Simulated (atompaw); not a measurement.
## Cutoff test, Np (Z = 93), PAW (atompaw)

```json
{
  "Element": "Np",
  "Generator": "atompaw 4.2.0.5",
  "Type": "PAW",
  "Functional": "LDA (PW92)",
  "Relativity": "scalar-relativistic",
  "Frozen core": "[Xe] 4f14 5d10",
  "Valence charge": "15",
  "Reference configuration": "5f4 6s2 6p6 6d1 7s2 7p0",
  "Partial waves": "6s (bound): rc 1.90 bohr; 7s (bound): rc 2.30 bohr; 6p (bound): rc 2.05 bohr; 7p (bound, empty): rc 3.00 bohr; 6d (bound): rc 3.00 bohr; 6d channel at 0.4 Ry: rc 3.00 bohr; 5f (bound): rc 3.00 bohr; 5f channel at 0.8 Ry: rc 3.00 bohr",
  "Local potential": "ultrasoft scheme with l = 4 at 0 Ry, radius 2.50 bohr",
  "Core correction": "smooth core density matched at 2.65 bohr",
  "Augmentation charge": "sinc compensation charge, radius 2.35 bohr; PAW radius 3.00 bohr; waves and projectors: custom rrkj gramschmidtortho"
}
```

The pseudo-atom Hamiltonian at the reference potential is diagonalised in spherical Bessel functions j_l(qr) that vanish at 20 bohr, with q² up to the cutoff. All-electron valence levels (Ry): 6s -3.6887, 7s -0.3288, 6p -1.7735, 7p -0.0889, 6d -0.1775, 5f -0.3243.

Problem. How do the lowest levels (Ry) of each channel move with the cutoff, and are there ghosts?

Solution.

```csv
cutoff (Ry),s #1,s #2,p #1,p #2,d #1,d #2,f #1,Σ f·Δε (mRy)
8,-3.6528,-0.3119,-1.7263,-0.0664,-0.1734,0.0522,0.0560,1913.8
12,-3.6852,-0.3251,-1.7601,-0.0848,-0.1774,0.0519,-0.3146,134.1
18,-3.6885,-0.3286,-1.7729,-0.0886,-0.1775,0.0519,-0.3240,5.5
25,-3.6885,-0.3287,-1.7733,-0.0888,-0.1775,0.0519,-0.3243,1.5
35,-3.6886,-0.3288,-1.7734,-0.0889,-0.1776,0.0519,-0.3244,0.4
45,-3.6886,-0.3288,-1.7735,-0.0889,-0.1776,0.0519,-0.3244,0.3
400,-3.6886,-0.3288,-1.7735,-0.0889,-0.1776,0.0519,-0.3244,0.0
```

Result: no extra level below or beside the all-electron valence levels (s, p, d, f tested); 10 mRy is reached at 18 Ry and 1 mRy at 35 Ry.

Cost: the atompaw run behind this took 11 s (wall time) on one thread (processor not recorded).
